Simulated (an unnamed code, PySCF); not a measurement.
Lewis adduct: BFH2 (SMILES BF) (first 4 atoms) with NH3 (SMILES N); geometry from B3LYP-D3(BJ)/def2-TZVP.
(charge 0, multiplicity 1):
```xyz
8

B     -0.126    -0.373     1.437
F      0.937     0.379     0.922
H     -1.221     0.094     1.209
H     -0.026    -1.566     1.253
N      0.058    -0.197     3.094
H      0.008     0.787     3.348
H      0.965    -0.552     3.385
H     -0.666    -0.701     3.598
```

Quantity: the interaction energy.

Monomers are frozen at their geometry in the pair; levels with a basis set take the counterpoise correction.

Correlated levels freeze the cores. CBS: X⁻³ extrapolation of the correlation energy, Hartree–Fock from the larger set.

Programs: unnamed code; PySCF for the dispersion terms. Values without a source in brackets are computed.

Costs are ratios of core time to PBE/def2-TZVPPD (roughly 4 s), for whole runs (searches for the state included, and forces where a run took them) on one shared machine, so rough; each difference counts from -157.9 kJ/mol (MP2/CBS(aug-cc-pVTZ, aug-cc-pVQZ) + ΔCCSD(T)/aug-cc-pVDZ, a level with limits of its own).

```json
[
 {"level": "revPBE-D3(BJ)/def2-TZVPPD", "basis functions": "199", "cost": "×0.8"},
 {"level": "PBE/def2-TZVPPD", "basis functions": "199", "cost": "×1"},
 {"level": "PBE-D3(BJ)/def2-TZVPPD", "basis functions": "199", "cost": "×1"},
 {"level": "BHLYP-D3(BJ)/def2-TZVPPD", "basis functions": "199", "cost": "×1"},
 {"level": "B3LYP/def2-TZVPPD", "basis functions": "199", "cost": "×1"},
 {"level": "B3LYP-D3(BJ)/def2-TZVPPD", "basis functions": "199", "cost": "×1"},
 {"level": "CAM-B3LYP-D3(BJ)/def2-TZVPPD", "basis functions": "199", "cost": "×1"},
 {"level": "PBE0/def2-TZVPPD", "basis functions": "199", "cost": "×1"},
 {"level": "PBE0-D3(BJ)/def2-TZVPPD", "basis functions": "199", "cost": "×1"},
 {"level": "B97M-V/def2-TZVPPD", "basis functions": "199", "cost": "×2"},
 {"level": "MP2/aug-cc-pVQZ", "basis functions": "470", "cost": "×3"},
 {"level": "CCSD(T)/aug-cc-pVDZ", "basis functions": "114", "cost": "×4"}
]
```

### Question
Which is the cheapest listed level whose difference stays within 1.0 kJ/mol?

### Answer
none of those listed.

Each difference (kJ/mol): revPBE-D3(BJ)/def2-TZVPPD 9.2; PBE/def2-TZVPPD 2.4; PBE-D3(BJ)/def2-TZVPPD -2.6; BHLYP-D3(BJ)/def2-TZVPPD -5.7; B3LYP/def2-TZVPPD 13.0; B3LYP-D3(BJ)/def2-TZVPPD 4.6; CAM-B3LYP-D3(BJ)/def2-TZVPPD -2.5; PBE0/def2-TZVPPD -8.1; PBE0-D3(BJ)/def2-TZVPPD -12.2; B97M-V/def2-TZVPPD -3.2; MP2/aug-cc-pVQZ -1.8; CCSD(T)/aug-cc-pVDZ 20.1.
